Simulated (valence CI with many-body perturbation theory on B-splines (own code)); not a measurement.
# Forbidden lines of Lr XXI

Level of theory: valence CI with perturbative core correlation (CI+MBPT): five valence electrons over a frozen Dirac-Fock core [Xe] 4f14 5d10, radial functions for each j: 7 s, 7 p, 7 d, 7 f, 4 g, 2 h, with the one-electron correlation potential Σ1 (screened to all orders), the two-electron term Σ2, the three-electron term Σ3, Breit, model QED; selected single and double excitations, second order for the rest, scaled by the run's own slope (own B-spline code, finite nucleus).

No measured levels were compared; by estimate terms of the open shell hold to a few per cent of their energy, and close levels can change places. Core correlation moves these levels by up to 21000 cm⁻¹, and in measured spectra 5 to 20 % of such shifts remained as error; rates that hang on mixing are uncertain with them. Among the levels kept, up to 550 cm⁻¹ of a level comes from second order outside the variational space, and about a tenth of that is noise between levels of different J, which matters for small intervals.

Lines 1 to 50 of 120 in falling wavelength, among levels below 164460 cm⁻¹, chosen from the decays that carry over 1 % of a level's rate. Wavelengths and rates use the calculated energies, so an error of 2000 cm⁻¹ moves a line at 916.5 nm by 18 % and its rate by three times that or more. Weak lines are less certain than strong ones. Lines between different terms over intervals too small for the method are left out, as are lines whose strength nearly cancels. Where a level lies close to another of its J and parity, the split of strength between their lines is uncertain.

Levels are named by their leading jj configuration (3d3/2^4 stands for four electrons in 3d with j = 3/2), which in mixed levels can hold well under half, so a name can repeat and another be missing. Letters in brackets count levels of one name in rising energy.

```csv
λ vac (nm),Upper,Lower,Type,A (s⁻¹),Branch %
1259,(5f5/2^2 5f7/2 6s^2) J=7/2 [a],(5f5/2^2 5f7/2 6s^2) J=9/2 [a],M1,6.85e+00,6.1
916.5,(5f5/2 5f7/2^2 6s^2) J=1/2,(5f5/2 5f7/2^2 6s^2) J=3/2 [a],M1,1.19e+01,2.1
904.4,(5f5/2 5f7/2^2 6s^2) J=15/2,(5f5/2 5f7/2^2 6s^2) J=13/2 [a],M1,9.33e+00,1.7
900.8,(5f5/2^2 5f7/2 6s^2) J=15/2,(5f5/2^2 5f7/2 6s^2) J=13/2,M1,2.07e+01,100.0
890.7,(5f5/2^2 5f7/2 6s^2) J=9/2 [b],(5f5/2^2 5f7/2 6s^2) J=7/2 [b],M1,2.59e+01,15.3
809.5,(5f5/2^2 5f7/2 6s^2) J=9/2 [a],(5f5/2^2 5f7/2 6s^2) J=11/2 [a],M1,1.27e+01,2.5
776.4,(5f5/2^3 6s^2) J=5/2,(5f5/2^3 6s^2) J=3/2,M1,5.23e+00,95.8
762.1,(5f5/2^2 5f7/2 6s^2) J=3/2 [a],(5f5/2^3 6s^2) J=5/2,M1,6.01e+00,2.0
740.5,(5f5/2^2 5f7/2 6s^2) J=5/2 [a],(5f5/2^3 6s^2) J=5/2,M1,1.39e+01,4.1
643.0,(5f5/2^2 5f7/2 6s^2) J=7/2 [a],(5f5/2^3 6s^2) J=5/2,M1,1.21e+00,1.1
637.6,(5f5/2 5f7/2^2 6s^2) J=13/2 [b],(5f5/2 5f7/2^2 6s^2) J=11/2 [a],M1,7.57e+00,1.9
614.7,(5f5/2 5f7/2^2 6s^2) J=11/2 [b],(5f5/2 5f7/2^2 6s^2) J=9/2 [a],M1,4.79e+01,9.2
613.5,(5f5/2^2 5f7/2 6s^2) J=13/2,(5f5/2^2 5f7/2 6s^2) J=11/2 [a],M1,1.19e+02,100.0
591.5,(5f5/2 5f7/2^2 6s^2) J=3/2 [b],(5f5/2 5f7/2^2 6s^2) J=3/2 [a],M1,1.31e+01,1.1
590.1,(5f5/2^2 5f7/2 6s^2) J=3/2 [b],(5f5/2^2 5f7/2 6s^2) J=5/2 [a],M1,1.35e+01,5.8
577.1,(5f5/2^2 5f7/2 6s^2) J=3/2 [b],(5f5/2^2 5f7/2 6s^2) J=3/2 [a],M1,5.34e+01,23.2
575.8,(5f5/2^2 5f7/2 6s^2) J=5/2 [b],(5f5/2^2 5f7/2 6s^2) J=5/2 [a],M1,1.16e+01,2.6
570.4,(5f5/2^2 5f7/2 6s^2) J=1/2,(5f5/2^2 5f7/2 6s^2) J=3/2 [a],M1,2.73e+01,6.3
560.7,(5f5/2 5f7/2^2 6s^2) J=11/2 [a],(5f5/2^2 5f7/2 6s^2) J=11/2 [b],M1,1.74e+01,2.9
557.4,(5f5/2 5f7/2^2 6s^2) J=3/2 [a],(5f5/2^2 5f7/2 6s^2) J=5/2 [b],M1,4.10e+01,4.3
540.3,(5f5/2^2 5f7/2 6s^2) J=9/2 [b],(5f5/2^2 5f7/2 6s^2) J=7/2 [a],M1,4.49e+00,2.6
530.7,(5f5/2^2 5f7/2 6s^2) J=11/2 [b],(5f5/2^2 5f7/2 6s^2) J=13/2,M1,1.26e+01,11.7
476.5,(5f5/2 5f7/2^2 6s^2) J=9/2 [a],(5f5/2^2 5f7/2 6s^2) J=7/2 [b],M1,5.28e+01,5.1
463.7,(5f5/2 5f7/2^2 6s^2) J=17/2,(5f5/2 5f7/2^2 6s^2) J=15/2,M1,6.59e+01,19.1
438.8,(5f5/2^2 5f7/2 6s^2) J=11/2 [b],(5f5/2^2 5f7/2 6s^2) J=9/2 [a],M1,4.38e+01,40.6
437.9,(5f5/2^2 5f7/2 6s^2) J=7/2 [b],(5f5/2^3 6s^2) J=5/2,M1,3.62e+02,94.8
435.6,(5f5/2 5f7/2^2 6s^2) J=7/2 [a],(5f5/2^2 5f7/2 6s^2) J=7/2 [b],M1,3.18e+01,3.5
431.5,(5f5/2 5f7/2^2 6s^2) J=15/2,(5f5/2^2 5f7/2 6s^2) J=15/2,M1,2.04e+02,36.2
430.6,(5f5/2 5f7/2^2 6s^2) J=13/2 [a],(5f5/2^2 5f7/2 6s^2) J=13/2,M1,9.74e+01,8.5
412.5,(5f5/2 5f7/2^2 6s^2) J=9/2 [b],(5f5/2^2 5f7/2 6s^2) J=9/2 [b],M1,1.80e+02,24.0
403.7,(5f5/2 5f7/2^2 6s^2) J=5/2 [a],(5f5/2^2 5f7/2 6s^2) J=3/2 [b],M1,7.08e+01,10.4
393.2,(5f5/2 5f7/2^2 6s^2) J=7/2 [b],(5f5/2^2 5f7/2 6s^2) J=9/2 [b],M1,1.53e+01,4.3
389.0,(5f5/2 5f7/2^2 6s^2) J=7/2 [c],(5f5/2 5f7/2^2 6s^2) J=7/2 [b],M1,7.10e+01,13.3
384.6,(5f5/2^2 5f7/2 6s^2) J=3/2 [a],(5f5/2^3 6s^2) J=3/2,M1,2.89e+02,98.0
384.2,(5f5/2 5f7/2^2 6s^2) J=11/2 [b],(5f5/2^2 5f7/2 6s^2) J=9/2 [b],M1,6.47e+01,12.4
379.0,(5f5/2^2 5f7/2 6s^2) J=5/2 [a],(5f5/2^3 6s^2) J=3/2,M1,3.27e+02,95.9
378.0,(5f5/2^2 5f7/2 6s^2) J=9/2 [b],(5f5/2^2 5f7/2 6s^2) J=9/2 [a],M1,9.99e+01,59.0
371.8,(5f5/2 5f7/2^2 6s^2) J=7/2 [c],(5f5/2 5f7/2^2 6s^2) J=9/2 [b],M1,3.55e+01,6.6
365.2,(5f5/2^2 5f7/2 6s^2) J=11/2 [a],(5f5/2^3 6s^2) J=9/2,M1,6.79e+02,100.0
353.7,(5f5/2 5f7/2^2 6s^2) J=9/2 [a],(5f5/2^2 5f7/2 6s^2) J=7/2 [a],M1,2.32e+02,22.6
349.4,(5f5/2 5f7/2^2 6s^2) J=7/2 [b],(5f5/2^2 5f7/2 6s^2) J=5/2 [b],M1,2.61e+02,72.5
344.0,(5f5/2 5f7/2^2 6s^2) J=1/2,(5f5/2^2 5f7/2 6s^2) J=1/2,M1,5.44e+01,9.7
343.2,(5f5/2 5f7/2^2 6s^2) J=13/2 [b],(5f5/2 5f7/2^2 6s^2) J=13/2 [a],M1,4.31e+01,11.0
342.9,(5f7/2^3 6s^2) J=9/2,(5f5/2 5f7/2^2 6s^2) J=11/2 [a],M1,6.49e+01,6.0
341.6,(5f5/2 5f7/2^2 6s^2) J=1/2,(5f5/2^2 5f7/2 6s^2) J=3/2 [b],M1,3.97e+02,70.5
336.8,(5f5/2 5f7/2^2 6s^2) J=11/2 [b],(5f5/2^2 5f7/2 6s^2) J=11/2 [b],M1,3.19e+02,61.1
330.7,(5f5/2 5f7/2^2 6s^2) J=7/2 [a],(5f5/2^2 5f7/2 6s^2) J=7/2 [a],M1,2.09e+02,23.0
328.4,(5f5/2^2 5f7/2 6s^2) J=3/2 [b],(5f5/2^3 6s^2) J=5/2,M1,1.41e+02,61.0
325.8,(5f7/2^3 6s^2) J=15/2,(5f5/2 5f7/2^2 6s^2) J=15/2,M1,3.56e+02,26.9
323.9,(5f5/2^2 5f7/2 6s^2) J=5/2 [b],(5f5/2^3 6s^2) J=5/2,M1,2.13e+02,47.8
```

Time and hardware: the calculation behind this took 19 min of wall time on one thread of Intel Xeon at 2.3 GHz. The host was shared with other jobs.
